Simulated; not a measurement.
Reaction (formal exchange of groups at a Ge–N bond): `[F][GeH2][NH][GeH3]` + `C=CN=C` → `C=[N][GeH3]` + `C=C[NH][GeH2][F]`

Calculated with an electronic-structure code (gas phase, PBE0-D4/def2-TZVP geometries, no zero-point term in ΔE). CCSD(T)/CBS is the MP2 limit (def2-TZVPP, def2-QZVPP) plus CCSD(T) − MP2 in def2-TZVPP, frozen cores. DFT in def2-TZVPP. B3LYP here is the variant with VWN-RPA as its local correlation; programs differ in this. For Ge outer-core shells are correlated without core-valence functions, which leaves a few kJ/mol of doubt a bond. Scalar relativity is left out up to krypton. Each species was taken in one conformer, which may not be the lowest.

| level | ΔE (kJ/mol) | difference from CCSD(T)/CBS |
| --- | --- | --- |
| PBE-D4 | 18.8 | -7.8 |
| r2SCAN-D4 | 21.5 | -5.1 |
| PBE0-D4 | 21.2 | -5.4 |
| B3LYP-D4 | 21.0 | -5.6 |
| ωB97X-V | 20.1 | -6.5 |
| ωB97M-V | 20.6 | -6.0 |
| B2PLYP | 22.4 | -4.2 |
| PBE | 18.5 | -8.1 |
| r2SCAN | 21.5 | -5.1 |
| PBE0 | 21.0 | -5.6 |
| B3LYP | 20.7 | -5.9 |
| HF/def2-TZVPP | 25.7 | -0.9 |
| MP2/def2-TZVPP | 25.3 | -1.3 |
| SCS-MP2/def2-TZVPP | 25.2 | -1.4 |
| CCSD/def2-TZVPP | 25.7 | -0.9 |
| CCSD(T)/def2-TZVPP | 26.4 | -0.2 |
| HF/def2-QZVPP | 25.6 | -1.0 |
| MP2/def2-QZVPP | 25.4 | -1.2 |
| SCS-MP2/def2-QZVPP | 25.2 | -1.4 |
| HF/CBS(def2) | 25.6 | -1.0 |
| MP2/CBS(def2) | 25.5 | -1.1 |
| CCSD/CBS(def2) | 25.9 | -0.7 |
| CCSD(T)/CBS | 26.6 | 0 |

Largest T1 diagnostic among the species: 0.013.

CCSD(T)/CBS has its own doubt, a few kJ/mol and more with outer-core shells, so smaller differences from it don't rank the levels.

Wall times of runs on species here (8 to 11 atoms): PBE-D4/def2-TZVPP single point (4 runs), 1.9 to 3.4 s each on 2 to 4 threads; PBE0-D4/def2-TZVP vibrational analysis (3 runs), 46 s to 1.8 min each on 2 threads, plus one NVIDIA H100 GPU for one of the runs. They ran on various AMD EPYC, Arm Neoverse and Intel Xeon processors. The hosts and some GPUs were shared, so the times are rough. The program was a development build.
